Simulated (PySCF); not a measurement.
PySCF input file for Si(vinyl)(OMe)3 (C₅H₁₂O₃Si), SMILES C=C[Si](OC)(OC)OC, ωB97X/def2-SVP. Geometry: B3LYP-D3(BJ)/def2-SVP. The isomer is the one that the SMILES or the coordinates give; other isomers of the formula were not compared. The values are those of a single conformer.

```python
import numpy as np
from pyscf import gto, scf, dft, lo
from pyscf.data import radii
from pyscf.prop.polarizability import rks as pol

mol = gto.M(
    atom='''
    C     0.99600826   -1.80949041   -2.01937887
    C     0.11934850   -0.83250278   -1.74832166
    Si   -0.09003041   -0.09293953   -0.06253946
    O     0.13375706    1.55486964   -0.10781901
    C     1.26965456    2.20276022   -0.63221464
    O     0.99421737   -0.85817464    0.92058418
    C     1.02368503   -0.74747087    2.32771721
    O    -1.59226152   -0.29329938    0.59468203
    C    -2.73561306    0.49572090    0.35954375
    H     1.63710031   -2.22591575   -1.23550156
    H     1.10786292   -2.23374936   -3.02392034
    H    -0.50149477   -0.44620579   -2.56826892
    H     1.07334698    3.28569184   -0.67663959
    H     2.15996595    2.03895090    0.00175632
    H     1.51332906    1.85347989   -1.65276212
    H     0.03587683   -0.96321301    2.76981612
    H     1.33053303    0.26482652    2.64787557
    H     1.75321601   -1.47114483    2.72326793
    H    -2.48941593    1.57086959    0.32615187
    H    -3.45850066    0.32515491    1.17316722
    H    -3.22559666    0.22114141   -0.59304239
    ''',
    basis='def2-SVP',
    charge=0,
    spin=0,
    max_memory=1600,
    verbose=4,
)
mf = dft.RKS(mol, xc='wb97x').density_fit(auxbasis='def2-universal-jkfit')
mf.grids.level = 3
mf.conv_tol = 1e-10
mf.max_cycle = 100
mf.kernel()
mf.analyze()

# [left out here: the lines that compute and print the populations, bond orders and multipoles]
```

Program output:

```
PySCF version 2.14.0

[INPUT] verbose = 4
[INPUT] num. atoms = 21
[INPUT] num. electrons = 80
[INPUT] charge = 0
[INPUT] spin (= nelec alpha-beta = 2S) = 0
[INPUT] symmetry False subgroup None
[INPUT] Mole.unit = angstrom
[INPUT] Symbol           X                Y                Z      unit          X                Y                Z       unit  Magmom
[INPUT]  1 C      0.996008260000  -1.809490410000  -2.019378870000 AA    1.882182829205  -3.419441299927  -3.816073006034 Bohr   0.0
[INPUT]  2 C      0.119348500000  -0.832502780000  -1.748321660000 AA    0.225535978378  -1.573202252139  -3.303849115045 Bohr   0.0
[INPUT]  3 Si    -0.090030410000  -0.092939530000  -0.062539460000 AA   -0.170132817782  -0.175630257846  -0.118182451378 Bohr   0.0
[INPUT]  4 O      0.133757060000   1.554869640000  -0.107819010000 AA    0.252764210627   2.938277779001  -0.203748399922 Bohr   0.0
[INPUT]  5 C      1.269654560000   2.202760220000  -0.632214640000 AA    2.399299391205   4.162613533887  -1.194712521540 Bohr   0.0
[INPUT]  6 O      0.994217370000  -0.858174640000   0.920584180000 AA    1.878798537585  -1.621715036647   1.739651974807 Bohr   0.0
[INPUT]  7 C      1.023685030000  -0.747470870000   2.327717210000 AA    1.934484344517  -1.412515230390   4.398748022337 Bohr   0.0
[INPUT]  8 O     -1.592261520000  -0.293299380000   0.594682030000 AA   -3.008938191484  -0.554255500705   1.123786167900 Bohr   0.0
[INPUT]  9 C     -2.735613060000   0.495720900000   0.359543750000 AA   -5.169559466183   0.936776735223   0.679439217299 Bohr   0.0
[INPUT] 10 H      1.637100310000  -2.225915750000  -1.235501560000 AA    3.093671224341  -4.206371143856  -2.334759574873 Bohr   0.0
[INPUT] 11 H      1.107862920000  -2.233749360000  -3.023920340000 AA    2.093557502361  -4.221174521322  -5.714381265102 Bohr   0.0
[INPUT] 12 H     -0.501494770000  -0.446205790000  -2.568268920000 AA   -0.947687768202  -0.843206738295  -4.853324873032 Bohr   0.0
[INPUT] 13 H      1.073346980000   3.285691840000  -0.676639590000 AA    2.028331828829   6.209057707318  -1.278663510138 Bohr   0.0
[INPUT] 14 H      2.159965950000   2.038950900000   0.001756320000 AA    4.081744083886   3.853058782435   0.003318963787 Bohr   0.0
[INPUT] 15 H      1.513329060000   1.853479890000  -1.652762120000 AA    2.859777459745   3.502569369489  -3.123267755856 Bohr   0.0
[INPUT] 16 H      0.035876830000  -0.963213010000   2.769816120000 AA    0.067797382918  -1.820208788518   5.234193882205 Bohr   0.0
[INPUT] 17 H      1.330533030000   0.264826520000   2.647875570000 AA    2.514343026388   0.500449593322   5.003759639227 Bohr   0.0
[INPUT] 18 H      1.753216010000  -1.471144830000   2.723267930000 AA    3.313098096103  -2.780060818270   5.146230551511 Bohr   0.0
[INPUT] 19 H     -2.489415930000   1.570869590000   0.326151870000 AA   -4.704314317829   2.968513302508   0.616337709315 Bohr   0.0
[INPUT] 20 H     -3.458500660000   0.325154910000   1.173167220000 AA   -6.535619049028   0.614453727958   2.216964744117 Bohr   0.0
[INPUT] 21 H     -3.225596660000   0.221141410000  -0.593042390000 AA   -6.095494275712   0.417896699700  -1.120687697358 Bohr   0.0

nuclear repulsion = 589.73317851631
number of shells = 92
number of NR pGTOs = 312
number of NR cGTOs = 190
basis = def2-SVP
ecp = {}


******** <class 'pyscf.df.df_jk.DFRKS'> ********
method = DFRKS
initial guess = minao
damping factor = 0
level_shift factor = 0
DIIS = <class 'pyscf.scf.diis.CDIIS'>
diis_start_cycle = 1
diis_space = 8
diis_damp = 0
SCF conv_tol = 1e-10
SCF conv_tol_grad = None
SCF max_cycles = 100
direct_scf = False
XC library pyscf.dft.libxc version 7.1.2
    S. Lehtola, C. Steigemann, M. J. T. Oliveira, and M. A. L. Marques,  SoftwareX 7, 1–5 (2018)
XC functionals = wb97x
    J.-D. Chai and M. Head-Gordon,  J. Chem. Phys. 128, 084106 (2008)
radial grids:
    Treutler-Ahlrichs [JCP 102, 346 (1995); DOI:10.1063/1.469408] (M4) radial grids

becke partition: Becke, JCP 88, 2547 (1988); DOI:10.1063/1.454033
pruning grids: <function nwchem_prune>
grids dens level: 3
symmetrized grids: False
atomic radii adjust function: <function treutler_atomic_radii_adjust>
small_rho_cutoff = 0
Set gradient conv threshold to 1e-05
Initial guess from minao.
tot grids = 249712
******** <class 'pyscf.df.df.DF'> ********
auxbasis = def2-universal-jkfit
Create RSH-DF object <pyscf.df.df.DF object> for omega=0.3
******** <class 'pyscf.df.df.DF'> ********
auxbasis = auxmol.basis = def2-universal-jkfit
init E= -713.43653046816
  HOMO = -0.327373252293973  LUMO = -0.0498049832148713  gap/eV = 7.55302
cycle= 1 E= -712.286072758633  delta_E= 1.15  |g|= 0.995  |ddm|= 4.46
  HOMO = -0.259215111274964  LUMO = 0.0737677931655831  gap/eV = 9.06093
cycle= 2 E= -712.291130479979  delta_E= -0.00506  |g|= 1.03  |ddm|= 1.49
  HOMO = -0.36972968073807  LUMO = 0.0729883446492701  gap/eV = 12.04697
cycle= 3 E= -712.480475996357  delta_E= -0.189  |g|= 0.0518  |ddm|= 0.75
  HOMO = -0.37038052044614  LUMO = 0.0713881114105956  gap/eV = 12.02114
[...]
pop of  3 O 3dxy          0.00098
pop of  3 O 3dyz          0.00064
pop of  3 O 3dz^2         0.00097
pop of  3 O 3dxz          0.00093
pop of  3 O 3dx2-y2       0.00202
pop of  4 C 1s            1.99988
pop of  4 C 2s            0.99094
pop of  4 C 3s            0.00497
pop of  4 C 2px           0.89946
pop of  4 C 2py           1.05829
pop of  4 C 2pz           1.07474
pop of  4 C 3px           0.00845
pop of  4 C 3py           0.00423
pop of  4 C 3pz           0.00630
pop of  4 C 3dxy          0.00167
pop of  4 C 3dyz          0.00093
pop of  4 C 3dz^2         0.00170
pop of  4 C 3dxz          0.00212
pop of  4 C 3dx2-y2       0.00226
pop of  5 O 1s            1.99994
pop of  5 O 2s            1.58258
pop of  5 O 3s            0.00329
pop of  5 O 2px           1.80124
pop of  5 O 2py           1.82961
pop of  5 O 2pz           1.38183
pop of  5 O 3px           0.00339
pop of  5 O 3py           0.00351
pop of  5 O 3pz           0.00294
pop of  5 O 3dxy          0.00158
pop of  5 O 3dyz          0.00072
pop of  5 O 3dz^2         0.00133
pop of  5 O 3dxz          0.00096
pop of  5 O 3dx2-y2       0.00096
pop of  6 C 1s            1.99988
pop of  6 C 2s            0.99231
pop of  6 C 3s            0.00480
pop of  6 C 2px           1.13249
pop of  6 C 2py           1.12365
pop of  6 C 2pz           0.77571
pop of  6 C 3px           0.00542
pop of  6 C 3py           0.00582
pop of  6 C 3pz           0.00750
pop of  6 C 3dxy          0.00104
pop of  6 C 3dyz          0.00167
pop of  6 C 3dz^2         0.00306
pop of  6 C 3dxz          0.00179
pop of  6 C 3dx2-y2       0.00107
pop of  7 O 1s            1.99994
pop of  7 O 2s            1.57686
pop of  7 O 3s            0.00290
pop of  7 O 2px           1.44128
pop of  7 O 2py           1.74612
pop of  7 O 2pz           1.82972
pop of  7 O 3px           0.00252
pop of  7 O 3py           0.00345
pop of  7 O 3pz           0.00421
pop of  7 O 3dxy          0.00137
pop of  7 O 3dyz          0.00097
pop of  7 O 3dz^2         0.00089
pop of  7 O 3dxz          0.00135
pop of  7 O 3dx2-y2       0.00093
pop of  8 C 1s            1.99988
pop of  8 C 2s            0.99131
pop of  8 C 3s            0.00494
pop of  8 C 2px           0.89401
pop of  8 C 2py           1.02023
pop of  8 C 2pz           1.11675
pop of  8 C 3px           0.00582
pop of  8 C 3py           0.00733
pop of  8 C 3pz           0.00606
pop of  8 C 3dxy          0.00213
pop of  8 C 3dyz          0.00056
pop of  8 C 3dz^2         0.00157
pop of  8 C 3dxz          0.00231
pop of  8 C 3dx2-y2       0.00211
pop of  9 H 1s            0.87903
pop of  9 H 2s            0.00997
pop of  9 H 2px           0.00054
pop of  9 H 2py           0.00029
pop of  9 H 2pz           0.00095
pop of  10 H 1s           0.89009
pop of  10 H 2s           0.00843
pop of  10 H 2px          0.00011
pop of  10 H 2py          0.00028
pop of  10 H 2pz          0.00118
pop of  11 H 1s           0.88623
pop of  11 H 2s           0.00724
pop of  11 H 2px          0.00047
pop of  11 H 2py          0.00021
pop of  11 H 2pz          0.00083
pop of  12 H 1s           0.88812
pop of  12 H 2s           0.00830
pop of  12 H 2px          0.00015
pop of  12 H 2py          0.00121
pop of  12 H 2pz          0.00006
pop of  13 H 1s           0.90277
pop of  13 H 2s           0.00771
pop of  13 H 2px          0.00087
pop of  13 H 2py          0.00013
pop of  13 H 2pz          0.00053
pop of  14 H 1s           0.90617
pop of  14 H 2s           0.00737
pop of  14 H 2px          0.00015
pop of  14 H 2py          0.00023
pop of  14 H 2pz          0.00117
pop of  15 H 1s           0.89538
pop of  15 H 2s           0.00889
pop of  15 H 2px          0.00119
pop of  15 H 2py          0.00010
pop of  15 H 2pz          0.00032
pop of  16 H 1s           0.90438
pop of  16 H 2s           0.00759
pop of  16 H 2px          0.00016
pop of  16 H 2py          0.00114
pop of  16 H 2pz          0.00022
pop of  17 H 1s           0.88844
pop of  17 H 2s           0.00829
pop of  17 H 2px          0.00060
pop of  17 H 2py          0.00061
pop of  17 H 2pz          0.00022
pop of  18 H 1s           0.89599
pop of  18 H 2s           0.00892
pop of  18 H 2px          0.00028
pop of  18 H 2py          0.00131
pop of  18 H 2pz          0.00006
pop of  19 H 1s           0.88924
pop of  19 H 2s           0.00824
pop of  19 H 2px          0.00055
pop of  19 H 2py          0.00012
pop of  19 H 2pz          0.00076
pop of  20 H 1s           0.90620
pop of  20 H 2s           0.00727
pop of  20 H 2px          0.00034
pop of  20 H 2py          0.00019
pop of  20 H 2pz          0.00097
 [note: PySCF takes these on meta-Lowdin orbitals]
 ** Mulliken atomic charges  **
charge of    0C =     -0.16139
charge of    1C =     -0.37523
charge of    2Si =      1.39867
charge of    3O =     -0.61971
charge of    4C =     -0.05595
charge of    5O =     -0.61389
charge of    6C =     -0.05621
charge of    7O =     -0.61252
charge of    8C =     -0.05502
charge of    9H =      0.10923
charge of   10H =      0.09991
charge of   11H =      0.10503
charge of   12H =      0.10215
charge of   13H =      0.08800
charge of   14H =      0.08490
charge of   15H =      0.09411
charge of   16H =      0.08651
charge of   17H =      0.10185
charge of   18H =      0.09343
charge of   19H =      0.10109
charge of   20H =      0.08502
Dipole moment(X, Y, Z, Debye):  0.31304,  0.90143, -0.48850
Mulliken charges [-0.0327 -0.2949  0.9125 -0.5059  0.1661 -0.4974  0.1676 -0.4987  0.1679
  0.0616  0.0461  0.0457  0.0367  0.026   0.0194  0.0341  0.0233  0.0346
  0.0326  0.0339  0.0215] spin [0. 0. 0. 0. 0. 0. 0. 0. 0. 0. 0. 0. 0. 0. 0. 0. 0. 0. 0. 0. 0.]
lowdin charges [-0.0131 -0.2193  0.598  -0.2714  0.0691 -0.262   0.0728 -0.2624  0.0721
  0.0295  0.0248  0.0315  0.0196  0.0123  0.0097  0.0156  0.0114  0.019
  0.0138  0.0187  0.0102] spin [0. 0. 0. 0. 0. 0. 0. 0. 0. 0. 0. 0. 0. 0. 0. 0. 0. 0. 0. 0. 0.]
meta_lowdin charges [-0.1614 -0.3752  1.3987 -0.6197 -0.0559 -0.6139 -0.0562 -0.6125 -0.055
  0.1092  0.0999  0.105   0.1022  0.088   0.0849  0.0941  0.0865  0.1018
  0.0934  0.1011  0.085 ] spin [0. 0. 0. 0. 0. 0. 0. 0. 0. 0. 0. 0. 0. 0. 0. 0. 0. 0. 0. 0. 0.]
IAO charges [-0.2315 -0.4755  1.5588 -0.6438 -0.1649 -0.6394 -0.1668 -0.6376 -0.1649
  0.1466  0.1366  0.1413  0.1386  0.1205  0.1163  0.1274  0.1189  0.1384
  0.1264  0.1373  0.1173] spin [0. 0. 0. 0. 0. 0. 0. 0. 0. 0. 0. 0. 0. 0. 0. 0. 0. 0. 0. 0. 0.]
bond order C1-C2: Mayer 1.987, Wiberg (Lowdin) 2.021
bond order C1-Si3: Mayer 0.041, Wiberg (Lowdin) 0.109
bond order C2-Si3: Mayer 0.941, Wiberg (Lowdin) 0.979
bond order Si3-O4: Mayer 1.087, Wiberg (Lowdin) 1.216
bond order O4-C5: Mayer 0.957, Wiberg (Lowdin) 1.159
bond order Si3-O6: Mayer 1.128, Wiberg (Lowdin) 1.244
bond order O6-C7: Mayer 0.944, Wiberg (Lowdin) 1.149
bond order Si3-O8: Mayer 1.105, Wiberg (Lowdin) 1.241
bond order O8-C9: Mayer 0.948, Wiberg (Lowdin) 1.153
bond order C1-H10: Mayer 0.963, Wiberg (Lowdin) 0.956
bond order C1-H11: Mayer 0.961, Wiberg (Lowdin) 0.960
bond order C2-H12: Mayer 0.936, Wiberg (Lowdin) 0.946
bond order C5-H13: Mayer 0.983, Wiberg (Lowdin) 0.971
bond order C5-H14: Mayer 0.972, Wiberg (Lowdin) 0.968
bond order C5-H15: Mayer 0.971, Wiberg (Lowdin) 0.966
bond order C7-H16: Mayer 0.974, Wiberg (Lowdin) 0.966
bond order C7-H17: Mayer 0.975, Wiberg (Lowdin) 0.969
bond order C7-H18: Mayer 0.983, Wiberg (Lowdin) 0.972
bond order C9-H19: Mayer 0.970, Wiberg (Lowdin) 0.966
bond order C9-H20: Mayer 0.982, Wiberg (Lowdin) 0.971
bond order C9-H21: Mayer 0.977, Wiberg (Lowdin) 0.969
dipole / D [ 0.313   0.9014 -0.4885] traceless quadrupole (Buckingham) / D A [[ 1.0484 -0.7921  1.4255]
 [-0.7921 -4.3978 -0.1537]
 [ 1.4255 -0.1537  3.3495]]
ESP charges [-0.2694 -0.3447  0.8574 -0.317  -0.2612 -0.3317 -0.2285 -0.3835 -0.1538
  0.1348  0.1519  0.1645  0.1288  0.1218  0.1054  0.1093  0.1142  0.1215
  0.0743  0.1143  0.0918]
Isotropic polarizability 80.2672948335
Polarizability anisotropy 0.939849088365
 [note: PySCF takes this from the diagonal elements only; the off-diagonal ones are large here (xy -9.59, xz -2.11, yz 4.51 bohr^3), so the true anisotropy is far larger]
```

Self-consistency was reached.
